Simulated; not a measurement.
The program was given this input:
Input:
```yaml
crystal:
  periodic: [false, false, false]
  atoms:
    - {symbol: C, position_ang: [-1.02179729, 0.00441857, -0.05802083]}
    - {symbol: Cl, position_ang: [0.54796997, -0.00236959, 0.03111544]}
    - {symbol: H, position_ang: [-1.58802518, 0.94412265, -0.09525762]}
    - {symbol: H, position_ang: [-1.59668052, -0.93035099, -0.08557986]}
basis:
  gaussian:
    orbitals: 6-31G
total_charge: 1
magnetization: {spin_polarized: false}
correlation: {method: ccsd}
```

Predict the MP2 correlation energy from CCSD/6-31G.

-0.1286 Eh

What T1 diagnostic does CCSD/6-31G give?

0.030

What is the computed total energy (CCSD/6-31G)?

-498.2339 Eh

Give the coupled-cluster correlation energy (without the perturbative part) at the level CCSD/6-31G.

-0.1480 Eh

What number of basis functions does CCSD/6-31G give?

26
